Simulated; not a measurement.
## Which isomer of CH3AlF2Se gives these data?

These gas-phase data were calculated for one isomer of CH3AlF2Se at PBE0-D4/def2-SVP (harmonic, unscaled wavenumbers; equilibrium rotational constants with average atomic masses):

- rotational constants: 4.008, 1.553, 1.127 GHz
- all wavenumbers above 1500 cm⁻¹: 3221, 3214, 3089

Candidates:

(1) `C[Se][Al]([F])[F]`, a singlet
(2) `[F][Al]([F])[CH2][SeH]`, a singlet

Problem. Assign the data to one candidate and say why.

Solution. Candidate (1). 3 modes lie between 2750 and 3290 cm⁻¹, one for each C–H bond, while (2) has 2.

The same quantities for all candidates:

```tsv
	rotational constants (GHz)	wavenumbers above 1500 cm⁻¹	E above the lowest, PBE0-D4/def2-SVP (kcal/mol)
(1)	4.008, 1.553, 1.127	3221, 3214, 3089	0.0
(2)	5.978, 0.9839, 0.8494	3142, 3074, 2434	26.1
```

Each candidate is one conformer. Programs: an electronic-structure code.

Timing: 4 timed runs behind this (inputs of 8 atoms) needed 50 to 85 s of wall time each, on 2 threads of Arm Neoverse V2. The hosts were shared, so the times are rough. The program was a development build.
